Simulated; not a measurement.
Input (wB97X/def2-TZVPD):

Input:
```yaml
crystal:
  periodic: [false, false, false]
  atoms:
    - {symbol: Ba, position_ang: [-0.01060137, 0.50276458, 0.12137069]}
    - {symbol: Cl, position_ang: [1.80171731, -0.38564381, -1.87680956]}
    - {symbol: Cl, position_ang: [-1.76679514, -1.27052188, 1.47700023]}
basis:
  gaussian:
    orbitals: def2-TZVPD
hamiltonian:
  xc: {name: wB97X}
total_charge: -1
magnetization: {spin_polarized: true, initial_magnetization: 1}
```

End of the output:

```
WARN dft: RAYON_NUM_THREADS=1 ignored (pool sized by the plan → 1); use --threads N
Functional definition: wB97X
integrals: 0.09 GiB planned
865 factors; their error is unknown
integrals: 0.12 GiB planned
194 factors; integrals over basis functions are off by at most 6.2e-5 eV
mean field: 0.97 GiB planned
mean field evaluation 1: about -25745.1189 eV, gradient 5.3e0 eV
mean field evaluation 2: about -25745.5964 eV, gradient 2.8e0 eV
mean field evaluation 4: about -25745.7492 eV, gradient 6.4e-1 eV
mean field evaluation 8: about -25745.7922 eV, gradient 9.3e-2 eV
mean field evaluation 16: about -25745.8298 eV, gradient 1.7e-3 eV
mean field evaluation 32: about -25745.0469 eV, gradient 2.6e0 eV
mean field -25745.82984723 eV, -946.1417957356 hartree, gradient 4.5e-5 eV, S^2 0.750484; 5 other end points of the search recorded, 0 dependent functions left out
reference -25745.82985131 eV, -946.1417958853 hartree; 23, 22 occupied and 109, 110 virtual orbitals, 865 factors
Total energy: -25745.82985131 eV, -946.1417958853 hartree
```
